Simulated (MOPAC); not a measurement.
Input for MOPAC: PM7 on CH7BO (SMILES B.CO), a point of a bond scan (R = 2.179 Å).

```
PM7 1SCF PRECISE CHARGE=0 THREADS=1
CH7BO

B     -1.28611988 1    -0.28226330 1    -0.59952061 1
H     -1.70875670 1    -0.75201130 1     0.43019519 1
H     -1.57222308 1     0.87008854 1    -0.78464485 1
H     -1.36847053 1    -1.00157758 1    -1.55995354 1
C      0.79499323 1     0.50931262 1     0.81305449 1
O      0.36802072 1    -0.21634537 1    -0.36034185 1
H     -0.10303067 1    -0.35832576 1     2.59936909 1
H      0.43840375 1     1.52556409 1     0.67830031 1
H      1.88229508 1     0.49119923 1     0.86493252 1
H      0.69924440 1    -1.12255278 1    -0.33303041 1
```

It printed:

```
*******************************************************************************
 **                                                                           **
 **                              MOPAC v23.2.5                                **
 **                                                                           **
 *******************************************************************************
 ** MOPAC's Digital Object Identifier: https://doi.org/10.5281/zenodo.6511958 **
 **                                                                           **
 ** Please cite the open-source release paper for use of this MOPAC version:  **
 ** J. E. Moussa and J. J. P. Stewart (2026)                                  **
 ** MOPAC: An open-source semiempirical molecular orbital program             **
 ** J. Open Source Softw., 11(119), 8025, https://doi.org/10.21105/joss.08025 **
 *******************************************************************************

                              PM7 CALCULATION RESULTS

 *******************************************************************************
 *  PM7        - The PM7 Hamiltonian to be used
 *
 *
 *
 *                 CHARGE ON SYSTEM = 0
 *
 *
 *
 *  PRECISE    - TIGHTER CRITERIA TO BE USED
 *  1SCF       - DO 1 SCF AND THEN STOP
 *  THREADS=1  - MULTI-THREADING NOT USED
 *  T=         - A TIME OF 172800.0 SECONDS REQUESTED
 *  DUMP=N     - RESTART FILE WRITTEN EVERY 7200.0 SECONDS REQUESTED
 *******************************************************************************
PM7 1SCF PRECISE CHARGE=0 THREADS=1
 CH7BO

   ATOM   CHEMICAL          X               Y               Z
  NUMBER   SYMBOL      (ANGSTROMS)     (ANGSTROMS)     (ANGSTROMS)

     1       B         -1.28611988  *  -0.28226330  *  -0.59952061  *
     2       H         -1.70875670  *  -0.75201130  *   0.43019519  *
     3       H         -1.57222308  *   0.87008854  *  -0.78464485  *
     4       H         -1.36847053  *  -1.00157758  *  -1.55995354  *
     5       C          0.79499323  *   0.50931262  *   0.81305449  *
     6       O          0.36802072  *  -0.21634537  *  -0.36034185  *
     7       H         -0.10303067  *  -0.35832576  *   2.59936909  *
     8       H          0.43840375  *   1.52556409  *   0.67830031  *
     9       H          1.88229508  *   0.49119923  *   0.86493252  *
    10       H          0.69924440  *  -1.12255278  *  -0.33303041  *



          CARTESIAN COORDINATES

    NO.       ATOM           X           Y           Z

     1         B         -1.2861     -0.2823     -0.5995
     2         H         -1.7088     -0.7520      0.4302
     3         H         -1.5722      0.8701     -0.7846
     4         H         -1.3685     -1.0016     -1.5600
     5         C          0.7950      0.5093      0.8131
     6         O          0.3680     -0.2163     -0.3603
     7         H         -0.1030     -0.3583      2.5994
     8         H          0.4384      1.5256      0.6783
     9         H          1.8823      0.4912      0.8649
    10         H          0.6992     -1.1226     -0.3330

 General Reference for PM7:
 "Optimization of Parameters for Semiempirical Methods VI: More Modifications to the
 NDDO Approximations and Re-optimization of Parameters", J. J. P. Stewart, J. Mol. Mod., 1:32, 19 (2013)
 https://link.springer.com/article/10.1007/s00894-012-1667-x

           Empirical Formula: C H7 O B  =    10 atoms



      MOLECULAR POINT GROUP   :   C1


      RHF CALCULATION, NO. OF DOUBLY OCCUPIED LEVELS = 10


 -------------------------------------------------------------------------------
 PM7 1SCF PRECISE CHARGE=0 THREADS=1
 CH7BO



     1SCF WAS SPECIFIED, SO BFGS WAS NOT USED
     SCF FIELD WAS ACHIEVED


                              PM7 CALCULATION
                                                       MOPAC v23.2.5 Linux




          FINAL HEAT OF FORMATION =         67.31258 KCAL/MOL =     281.63583 KJ/MOL


          COSMO AREA              =        103.35 SQUARE ANGSTROMS
          COSMO VOLUME            =         85.45 CUBIC ANGSTROMS

          IONIZATION POTENTIAL    =          9.565418 EV
          HOMO LUMO ENERGIES (EV) =         -9.565 -1.077
          NO. OF FILLED LEVELS    =         10
          MOLECULAR WEIGHT        =         45.8757         POINT GROUP:  C1

          MOLECULAR DIMENSIONS (Angstroms)

            Atom       Atom       Distance
            H     7    H     4     4.39489
            H     9    H     2     3.46148
            H    10    H     3     2.63657


          SCF CALCULATIONS        =          1





   ATOM   CHEMICAL          X               Y               Z
  NUMBER   SYMBOL      (ANGSTROMS)     (ANGSTROMS)     (ANGSTROMS)

     1       B         -1.28611988  *  -0.28226330  *  -0.59952061  *
     2       H         -1.70875670  *  -0.75201130  *   0.43019519  *
     3       H         -1.57222308  *   0.87008854  *  -0.78464485  *
     4       H         -1.36847053  *  -1.00157758  *  -1.55995354  *
     5       C          0.79499323  *   0.50931262  *   0.81305449  *
     6       O          0.36802072  *  -0.21634537  *  -0.36034185  *
     7       H         -0.10303067  *  -0.35832576  *   2.59936909  *
     8       H          0.43840375  *   1.52556409  *   0.67830031  *
     9       H          1.88229508  *   0.49119923  *   0.86493252  *
    10       H          0.69924440  *  -1.12255278  *  -0.33303041  *

                             CARTESIAN COORDINATES

   1    B       -1.286119880    -0.282263300    -0.599520610
   2    H       -1.708756700    -0.752011300     0.430195190
   3    H       -1.572223080     0.870088540    -0.784644850
   4    H       -1.368470530    -1.001577580    -1.559953540
   5    C        0.794993230     0.509312620     0.813054490
   6    O        0.368020720    -0.216345370    -0.360341850
   7    H       -0.103030670    -0.358325760     2.599369090
   8    H        0.438403750     1.525564090     0.678300310
   9    H        1.882295080     0.491199230     0.864932520
  10    H        0.699244400    -1.122552780    -0.333030410


           Empirical Formula: C H7 O B  =    10 atoms



      MOLECULAR POINT GROUP   :   C1


                  EIGENVALUES
 -31.01866 -23.46361 -18.62895 -16.91410 -15.31022 -13.70935 -12.95013 -10.81804
 -10.71703  -9.56542  -1.07694   0.45752   2.92187   4.45268   4.53732   4.78548
   5.28719   5.81390   8.53903


              NET ATOMIC CHARGES AND DIPOLE CONTRIBUTIONS

  ATOM NO.   TYPE          CHARGE      No. of ELECS.   s-Pop       p-Pop
    1          B          -0.390011        3.3900     0.69286     2.69715
    2          H           0.013042        0.9870     0.98696
    3          H           0.043642        0.9564     0.95636
    4          H           0.035953        0.9640     0.96405
    5          C          -0.213961        4.2140     1.20541     3.00855
    6          O          -0.333031        6.3330     1.78238     4.55065
    7          H           0.250902        0.7491     0.74910
    8          H           0.144137        0.8559     0.85586
    9          H           0.118119        0.8819     0.88188
   10          H           0.331208        0.6688     0.66879
 DIPOLE           X         Y         Z       TOTAL
 POINT-CHG.     2.690    -0.569     4.020     4.871
 HYBRID         0.784    -0.144    -0.477     0.929
 SUM            3.474    -0.713     3.543     5.013


          ATOMIC ORBITAL ELECTRON POPULATIONS

     Atom    s        px        py        pz
    1  B   0.69286   0.39520   1.17468   1.12727
    2  H   0.98696
    3  H   0.95636
    4  H   0.96405
    5  C   1.20541   1.07997   1.02537   0.90321
    6  O   1.78238   1.62951   1.40751   1.51362
    7  H   0.74910
    8  H   0.85586
    9  H   0.88188
   10  H   0.66879

 **********************
 *                    *
 * JOB ENDED NORMALLY *
 *                    *
 **********************




 == MOPAC DONE ==
```

The run finished.

Cost: around 0.03 core-seconds (rough).
